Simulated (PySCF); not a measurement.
Isomers of C5H6F2O and their computed core-level spectra.

Theory: PySCF, delta-SCF UKS SCAN, pcX-2 on the ionised atom, pcseg-1 elsewhere, spin-free X2C. Geometries: PBE0-D3(BJ)/def2-SVP; isolated species, one conformer each.

Line lists (1s up to Mg, 2p3/2 beyond; areas count atoms within a level, one atom standing for each set equivalent by bonding):
1. C 1s: 290.80 (area 1), 291.23 (area 1), 292.51 (area 1), 292.83 (area 1), 295.36 (area 1) eV; O 1s: 538.94 eV; F 1s: 692.71 (area 1), 692.93 (area 1) eV
2. C 1s: 290.60 (area 1), 290.90 (area 1), 291.20 (area 1), 292.71 (area 1), 297.18 (area 1) eV; O 1s: 539.49 eV; F 1s: 693.22 (area 1), 693.57 (area 1) eV
3. C 1s: 290.86 (area 1), 290.97 (area 1), 292.72 (area 1), 293.63 (area 1), 294.66 (area 1) eV; O 1s: 539.13 eV; F 1s: 692.16 (area 1), 692.86 (area 1) eV
4. C 1s: 289.89 (area 1), 290.62 (area 1), 290.69 (area 1), 292.10 (area 1), 297.55 (area 1) eV; O 1s: 539.90 eV; F 1s: 693.93 eV

Structures:
A. `C(/[C@H]1OC1)=C/C(F)F`
B. `C=C/C=C\OC(F)F`
C. `C=C1C[C@@H]1OC(F)F`
D. `FCC1=CCO[C@H]1F`

Task: Which list belongs to which compound?

Result: 
- 1 = A: another candidate has the same counts of sites, so positions decide. C 1s: 290.80 alkene CH carbon, 291.23 alkene CH carbon, 292.51 sp3 carbon bound to oxygen, 292.83 sp3 carbon bound to oxygen, 295.36 CHF2 carbon; O 1s: 538.94 epoxide oxygen; F 1s: 692.71 fluorine of a CF2 group, 692.93 fluorine of a CF2 group.
- 2 = C: another candidate has the same counts of sites, so positions decide. C 1s: 290.60 terminal =CH2 carbon, 290.90 fully substituted alkene carbon, 291.20 allylic carbon, 292.71 sp3 carbon bound to oxygen, 297.18 CHF2 carbon; O 1s: 539.49 ether oxygen; F 1s: 693.22 fluorine of a CF2 group, 693.57 fluorine of a CF2 group.
- 3 = D: another candidate has the same counts of sites, so positions decide. C 1s: 290.86 alkene CH carbon, 290.97 fully substituted alkene carbon, 292.72 sp3 carbon bound to oxygen, 293.63 sp3 C–F carbon, 294.66 sp3 C–F carbon; O 1s: 539.13 cyclic ether oxygen; F 1s: 692.16 alkyl fluorine, 692.86 alkyl fluorine.
- 4 = B: no other candidate has these counts of sites. C 1s: 289.89 terminal =CH2 carbon, 290.62 alkene CH carbon, 290.69 alkene CH carbon, 292.10 vinylic carbon bearing oxygen, 297.55 CHF2 carbon; O 1s: 539.90 ether oxygen; F 1s: 693.93 fluorine of a CF2 group (×2).

1 of these hole states is spin-contaminated (⟨S²⟩ 0.90, against 0.75; counted from 0.85) and less certain.

Run times: 4 timed runs behind this (inputs of 14 atoms) took 84 s to 2.2 min of wall time each, on one thread (processor not recorded).
